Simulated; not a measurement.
Reactions of BBrClH₃OSi (`[SiH3]OB(Cl)Br`).

Calculated with an electronic-structure code (gas phase, PBE0-D4/def2-TZVP geometries, no zero-point term in ΔE). CCSD(T)/CBS adds triple-zeta CCSD(T) − MP2 to the extrapolated MP2 energy (def2 sets, frozen cores). This one scheme is used for every species, atoms too. Functionals use def2-TZVPP. Open shells (•) are unrestricted, without spin–orbit coupling. Spin–orbit coupling would lower the free atoms: clearly for Br. Bonds to Br, Ge, Se are less sure, by a few kJ/mol each and by 10 to 20 or more in all where they break to atoms, as the def2 sets lack core-valence functions. Scalar relativity is left out up to krypton. Each species was taken in one conformer, which may not be the lowest.

```
                                                                 reaction  CCSD(T)/CBS(def2) (eV)
                `[SiH3]OB(Cl)Br` + `C=CCCF` → `FCB(Cl)O[SiH3]` + `C=CCBr`                    1.01
    `[SiH3]OB(Cl)Br` + `[NH2][Ge][OH]` → `NB(Cl)O[SiH3]` + `[OH][Ge][Br]`                   -1.14
`[SiH3]OB(Cl)Br` + `C[SiH](F)[SeH]` → `CB(Cl)Br` + `F[SiH]([SeH])O[SiH3]`                    0.01
                          `[SiH3]OB(Cl)Br` + NH₃ → `NB(Cl)Br` + `O[SiH3]`                       ?
                                 `[SiH3]OB(Cl)Br` → `[SiH3]O[B]Cl`• + Br•                       ?
         `[SiH3]OB(Cl)Br` + `[AlH2][Br]` → `ClBBr` + `[SiH3][O][AlH][Br]`                       ?
                          `[SiH3]OB(Cl)Br` + H–F → `FB(Cl)Br` + `O[SiH3]`                    0.10
                           `[SiH3]OB(Cl)Br` + H₂O → `OB(Cl)O[SiH3]` + HBr                   -0.54
                `[SiH3]OB(Cl)Br` + `FC1BO1` → `[SiH3]OBCl` + `FC1(Br)BO1`                    1.34
                           `[SiH3]OB(Cl)Br` + H₂S → `[SiH3]OB(S)Cl` + HBr                    0.12
```

Question: Fill in the missing values. (An estimate is asked.)

Answer: Computed: `[SiH3]OB(Cl)Br` + NH₃ → `NB(Cl)Br` + `O[SiH3]`: +0.11 eV; `[SiH3]OB(Cl)Br` → `[SiH3]O[B]Cl`• + Br•: +4.71 eV; `[SiH3]OB(Cl)Br` + `[AlH2][Br]` → `ClBBr` + `[SiH3][O][AlH][Br]`: -0.35 eV.

Largest T1 diagnostic: 0.016, for `FC1BO1`.

Wall times of runs on species here (2 to 12 atoms): PBE0-D4/def2-TZVPP single point (27 runs), 0.15 to 5.5 s each on 2 to 4 threads; PBE0-D4/def2-TZVP relaxation (27 runs), 0.6 s to 2.9 min each on 2 to 4 threads; CCSD(T)/def2-TZVPP single point (27 runs), 0.25 s to 3.9 min each on 2 to 4 threads, plus one NVIDIA H100 GPU for 2 of the runs; PBE0-D4/def2-TZVP vibrational analysis (26 runs), 0.8 s to 3.2 min each on 2 to 4 threads. They ran on various AMD EPYC, Arm Neoverse and Intel Xeon processors (where recorded). Some hosts and some GPUs were shared, so the times are rough. The program was a development build.
